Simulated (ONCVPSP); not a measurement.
**Debugging a pseudopotential input (Pr, ONCVPSP 4.0.1)**

Command:

```bash
oncvpsp.x < Pr.dat > Pr.out
```

Input:

```
# ATOM AND REFERENCE CONFIGURATION
# atsym  z   nc   nv     iexc    psfile
  Pr 59.00    8    5        4      upf
#
#   n    l    f
    1    0    2.00
    2    0    2.00
    2    1    6.00
    3    0    2.00
    3    1    6.00
    3    2   10.00
    4    0    2.00
    4    1    6.00
    4    2   10.00
    4    3    3.00
    5    0    2.00
    5    1    6.00
    6    0    2.00
#
# PSEUDOPOTENTIAL AND OPTIMIZATION
# lmax
    3
#
#   l,   rc,      ep,       ncon, nbas, qcut
    0    2.55    0.00    4   11    5.70
    1    2.05    0.00    3    7    6.50
    2    0.70    0.00    4    8   11.50
    3    1.00    0.00    4    8   14.10
#
# LOCAL POTENTIAL
# lloc, lpopt,  rc(5),   dvloc0
    4    5    0.60    0.00
#
# VANDERBILT-KLEINMAN-BYLANDER PROJECTORs
# l, nproj, debl
    0    3    2.10
    1    2    2.70
    2    1    3.40
    3    3    0.70
#
# MODEL CORE CHARGE
# icmod, fcfact, rcfact
    0    0.00    0.00
#
# LOG DERIVATIVE ANALYSIS
# epsh1, epsh2, depsh
   -6.00    5.00    0.04
#
# OUTPUT GRID
# rlmax, drl
    6.00    0.01
#
# TEST CONFIGURATIONS
# ncnf
    4
# nvcnf
#   n    l    f
    5
    4    2   10.00
    4    3    3.00
    5    0    2.00
    5    1    6.00
    6    0    1.00
#
    5
    4    2   10.00
    4    3    3.00
    5    0    2.00
    5    1    6.00
    6    0    0.00
#
    5
    4    2   10.00
    4    3    2.00
    5    0    2.00
    5    1    6.00
    6    0    0.00
#
    5
    4    2    9.00
    4    3    3.00
    5    0    2.00
    5    1    6.00
    6    0    2.00
#
```

This is an input that runs to its end, with one change: nbas of l = 0 set to 11. The unchanged file is no sound one. Note: ghosts flagged at negative energy: s at -825.5 eV, p at -438.4 eV, f at -29.4 eV; GHOST(+) flagged for s at 104.3 eV. A true bound ghost makes a file unfit for plane-wave use.

Question: How does the run end?

Answer: The program refuses the input: "test_data: must have ncon+2 <= nbas <= ncon+5, l= 0".

```
ONCVPSP  (Optimized Norm-Conservinng Vanderbilt PSeudopotential)
scalar-relativistic version 4.0.1

test_data: must have ncon+2 <= nbas <= ncon+5, l=   0
ERROR: test_data found   1 ERROR; stopping
```
